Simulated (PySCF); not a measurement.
H$_{4}$AlAsF$_{2}$O, singlet, at a GFN2-xTB geometry (such geometries of metal compounds can be far from the true shape); DF-PBE0/pcseg-0 (PySCF).

Here is a job for PySCF.
```python
from pyscf import gto, scf, dft

mol = gto.Mole()
mol.atom = '''
    Al    0.129605    0.599398    0.979133
    F     1.767279    0.561989    1.194079
    F    -0.816348   -0.250783    2.033621
    O    -0.541628    1.850588    0.124760
    H    -0.854917    2.736937    0.018722
    As   -0.126421   -0.760159   -1.124971
    H     0.149680   -2.145033   -1.616005
    H     0.459124   -0.145267   -2.344430
    H    -1.492205   -0.759127   -1.710352
'''
mol.basis = 'pcseg-0'
mol.charge = 0
mol.spin = 0
mol.verbose = 4
mol.max_memory = 1800
mol.build()

mf = dft.RKS(mol)
mf.xc = 'pbe0'
mf = mf.density_fit(auxbasis='def2-universal-jkfit')
mf.kernel()
```

The log (banner, timings and long lists left out):

```
PySCF version 2.14.0

[INPUT] verbose = 4
[INPUT] num. atoms = 9
[INPUT] num. electrons = 76
[INPUT] charge = 0
[INPUT] spin (= nelec alpha-beta = 2S) = 0
[INPUT] symmetry False subgroup None
[INPUT] Mole.unit = angstrom
[INPUT] Symbol           X                Y                Z      unit          X                Y                Z       unit  Magmom
[INPUT]  1 Al     0.129605000000   0.599398000000   0.979133000000 AA    0.244917954374   1.132698059612   1.850293209524 Bohr   0.0
[INPUT]  2 F      1.767279000000   0.561989000000   1.194079000000 AA    3.339673295695   1.062005295018   2.256482281095 Bohr   0.0
[INPUT]  3 F     -0.816348000000  -0.250783000000   2.033621000000 AA   -1.542674142336  -0.473911186697   3.842986731164 Bohr   0.0
[INPUT]  4 O     -0.541628000000   1.850588000000   0.124760000000 AA   -1.023528581396   3.497104489407   0.235762231301 Bohr   0.0
[INPUT]  5 H     -0.854917000000   2.736937000000   0.018722000000 AA   -1.615558989235   5.172061350189   0.035379452504 Bohr   0.0
[INPUT]  6 As    -0.126421000000  -0.760159000000  -1.124971000000 AA   -0.238901066394  -1.436492321123  -2.125887088078 Bohr   0.0
[INPUT]  7 H      0.149680000000  -2.145033000000  -1.616005000000 AA    0.282854206325  -4.053524898154  -3.053806865928 Bohr   0.0
[INPUT]  8 H      0.459124000000  -0.145267000000  -2.344430000000 AA    0.867618617215  -0.274514844937  -4.430330618214 Bohr   0.0
[INPUT]  9 H     -1.492205000000  -0.759127000000  -1.710352000000 AA   -2.819858771707  -1.434542123763  -3.232096856602 Bohr   0.0

nuclear repulsion = 450.903513849056
number of shells = 15
number of NR pGTOs = 139
number of NR cGTOs = 70
basis = pcseg-0
ecp = {}

******** <class 'pyscf.df.df_jk.DFRKS'> ********
method = DFRKS
initial guess = minao
damping factor = 0
level_shift factor = 0
DIIS = <class 'pyscf.scf.diis.CDIIS'>
diis_start_cycle = 1
diis_space = 8
diis_damp = 0
SCF conv_tol = 1e-09
SCF conv_tol_grad = None
SCF max_cycles = 50
direct_scf = False
XC library pyscf.dft.libxc version 7.1.2
    S. Lehtola, C. Steigemann, M. J. T. Oliveira, and M. A. L. Marques,  SoftwareX 7, 1–5 (2018)
XC functionals = pbe0
    C. Adamo and V. Barone,  J. Chem. Phys. 110, 6158 (1999)
    M. Ernzerhof and G. E. Scuseria,  J. Chem. Phys. 110, 5029 (1999)
radial grids:
    Treutler-Ahlrichs [JCP 102, 346 (1995); DOI:10.1063/1.469408] (M4) radial grids

becke partition: Becke, JCP 88, 2547 (1988); DOI:10.1063/1.454033
pruning grids: <function nwchem_prune>
grids dens level: 3
symmetrized grids: False
atomic radii adjust function: <function treutler_atomic_radii_adjust>
small_rho_cutoff = 0
Set gradient conv threshold to 3.16228e-05
Initial guess from minao.
tot grids = 121448
******** <class 'pyscf.df.df.DF'> ********
auxbasis = def2-universal-jkfit
init E= -2750.16148272414
  HOMO = -0.377322644143031  LUMO = -0.0689009254696242  gap/eV = 8.39258
cycle= 1 E= -2751.156951494  delta_E= -0.995  |g|= 0.958  |ddm|= 2.97
  HOMO = -0.162149790663038  LUMO = -0.0150797908473037  gap/eV = 4.00198
cycle= 2 E= -2751.02780308606  delta_E= 0.129  |g|= 1.32  |ddm|= 2.06
  HOMO = -0.326213006968787  LUMO = -0.00414117479617142  gap/eV = 8.76402
cycle= 3 E= -2751.31340795547  delta_E= -0.286  |g|= 0.0638  |ddm|=  1.2
  HOMO = -0.308620603390633  LUMO = -0.00229769501887751  gap/eV = 8.33547
cycle= 4 E= -2751.31379674745  delta_E= -0.000389  |g|= 0.0538  |ddm|= 0.102
  HOMO = -0.313895822959059  LUMO = -0.00205112994183626  gap/eV = 8.48573
cycle= 5 E= -2751.3142524188  delta_E= -0.000456  |g|= 0.00243  |ddm|= 0.0418
  HOMO = -0.313826476648679  LUMO = -0.00198638657495466  gap/eV = 8.48560
cycle= 6 E= -2751.31425469763  delta_E= -2.28e-06  |g|= 0.00105  |ddm|= 0.00659
  HOMO = -0.313967971828784  LUMO = -0.00206091891883989  gap/eV = 8.48742
cycle= 7 E= -2751.31425507368  delta_E= -3.76e-07  |g|= 0.000113  |ddm|= 0.00202
  HOMO = -0.31398606967118  LUMO = -0.00203609693537553  gap/eV = 8.48859
cycle= 8 E= -2751.31425507797  delta_E= -4.29e-09  |g|= 2.27e-05  |ddm|= 0.000295
  HOMO = -0.31398453787223  LUMO = -0.00203945882127145  gap/eV = 8.48846
cycle= 9 E= -2751.31425507813  delta_E= -1.61e-10  |g|= 5.64e-06  |ddm|= 4.53e-05
  HOMO = -0.313981093111133  LUMO = -0.00203925914039099  gap/eV = 8.48837
Extra cycle  E= -2751.31425507814  delta_E= -5.46e-12  |g|= 7.73e-06  |ddm|= 1.43e-05
converged SCF energy = -2751.31425507814
```
